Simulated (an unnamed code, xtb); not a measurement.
Molecule: TeCl, charge 0, multiplicity 2. SMILES: Cl[Te]

Atoms: Te1, Cl2. Bonds: Te1-Cl2.

Optimised bond lengths (Å) and angles (degrees) at several levels: GFN-FF with xtb; GFN2-xTB with xtb; HF/def2-TZVP with the unnamed code; SVWN5/def2-TZVP with the unnamed code; PBE/def2-TZVP with the unnamed code; r2SCAN/def2-TZVP with the unnamed code; wB97X-V/def2-TZVP with the unnamed code.

```csv
coordinate,GFN-FF,GFN2-xTB,HF/def2-TZVP,SVWN5/def2-TZVP,PBE/def2-TZVP,r2SCAN/def2-TZVP,wB97X-V/def2-TZVP
Te1-Cl2,2.309,2.326,2.321,2.303,2.336,2.321,2.305
```
